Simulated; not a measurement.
Program: an electronic-structure code.

Input:

```yaml
crystal:
  periodic: [false, false, false]
  atoms:
    - { symbol: Si, position_ang: [-0.021769, 0.018807, 0.074937] }
    - { symbol: F, position_ang: [0.08105, -0.150565, 1.741154] }
    - { symbol: Cl, position_ang: [1.965043, 0.061132, -0.734227] }
    - { symbol: Cl, position_ang: [-0.960555, 1.779478, -0.829889] }
    - { symbol: H, position_ang: [-0.806151, -1.125096, -0.498316] }
basis:
  gaussian: { orbitals: "6-31G" }
hamiltonian:
  xc: blyp
md:
  timestep: 0.5
  n_steps: 25
  ensemble: nvt
  temperature: 400.0
  initial_velocities: maxwell_boltzmann
  seed: 42916
```

Launched with:

```bash
$ dft run input.yaml --threads 1 --pin off --max-ram 2048MiB --backend cpu --events-out ev --progress --plain --runs-dir out
```

Q: What happens when this is run?

A: The input was rejected before any iteration.

```
Error: YAML parse error: error: line 16 column 13: unknown variant `nvt`, expected one of nve, nve_milne, nvt_langevin, nvt_nose_hoover, npt_langevin
  --> <input>:16:13
   |
14 |   timestep: 0.5
15 |   n_steps: 25
16 |   ensemble: nvt
   |             ^ unknown variant `nvt`, expected one of nve, nve_milne, nvt_langevin, nvt_nose_hoover, npt_langevin
17 |   temperature: 400.0
18 |   initial_velocities: maxwell_boltzmann
```

Time and hardware: the BLYP/6-31G dynamics run behind this (5 atoms in its input) lasted 0.03 s of wall time on one thread of Arm Neoverse V2. The host was shared with other jobs. The program was a development build.
